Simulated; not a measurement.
Input:

Input:
```yaml
crystal:
  periodic: [false, false, false]
  atoms:
    - {symbol: B, position_ang: [-0.00000000, -0.00000000, -0.20072794]}
    - {symbol: H, position_ang: [0.00000000, 0.00000000, 1.00363971]}
basis:
  gaussian:
    orbitals: aug-cc-pVDZ
total_charge: 1
magnetization: {spin_polarized: true, initial_magnetization: 1}
correlation: {method: ccsd_t, electrons: outside_noble_gas}
output: {forces: true}
```

Problem. What final total energy does it print?

Solution. -24.86312 Eh (CCSD(T)/aug-cc-pVDZ). The basis has 32 functions.
